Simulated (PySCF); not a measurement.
PySCF input file for B(H)2(Me)(OH2) (CH7BO), SMILES BC.O (of its parts, which are bonded in the computed structure), neutral, multiplicity 1, C-PCM-PBE0/def2-SVP. Geometry: PBE0-D3(BJ)/def2-TZVP.

```python
import numpy as np
from pyscf import gto, scf, dft
from pyscf.solvent import pcm

mol = gto.M(
    atom='''
    B     0.66047904   -0.23237002   -0.20337251
    H     1.30660016   -0.98309757    0.48922357
    H     1.33356523    0.51654876   -0.88287118
    C    -0.64407417   -0.82190513   -0.88984729
    H    -1.26572170   -0.06675420   -1.38750425
    H    -1.28174847   -1.38315702   -0.19972685
    H    -0.33965257   -1.52127126   -1.67618805
    O     0.05575036    0.84142408    1.00466227
    H    -0.45238138    1.53022777    0.56015434
    H     0.81538576    1.26939179    1.41556043
    ''',
    basis='def2-SVP',
    charge=0,
    spin=0,
    max_memory=1600,
    verbose=3,
)
mf = dft.RKS(mol, xc='pbe0').density_fit(auxbasis='def2-universal-jkfit')
mf.grids.level = 3
mf.conv_tol = 1e-9
mf.max_cycle = 100
mf.kernel()
res = {}
for name, eps in {'water': 78.355, 'chloroform': 4.7113, 'dimethylsulfoxide': 46.826}.items():
    s = mf.PCM()
    s.with_solvent.method, s.with_solvent.eps, s.with_solvent.lebedev_order = 'C-PCM', eps, 29
    s.kernel(mf.make_rdm1())
    res[name] = (s.e_tot, eps, s.dip_moment(), s.mo_energy, s.converged)
    print(f'{name}: electrostatic solvation free energy {(s.e_tot - mf.e_tot) * 627.509474:.3f} kcal/mol')
```

Log of the run:

```
converged SCF energy = -142.100681038892

WARN: PCM is an experimental feature. It is still in testing.
Features and APIs may be changed in the future.

converged SCF energy = -142.118471216564
Dipole moment(X, Y, Z, Debye): -1.04933,  4.37646,  2.27163
water: electrostatic solvation free energy -11.164 kcal/mol

WARN: PCM is an experimental feature. It is still in testing.
Features and APIs may be changed in the future.

converged SCF energy = -142.114490144702
Dipole moment(X, Y, Z, Debye): -0.98300,  4.19906,  2.20834
chloroform: electrostatic solvation free energy -8.665 kcal/mol

WARN: PCM is an experimental feature. It is still in testing.
Features and APIs may be changed in the future.

converged SCF energy = -142.118295005533
Dipole moment(X, Y, Z, Debye): -1.04630,  4.36848,  2.26885
dimethylsulfoxide: electrostatic solvation free energy -11.053 kcal/mol
```

The run converged.

Cost: very roughly 60 core-seconds.
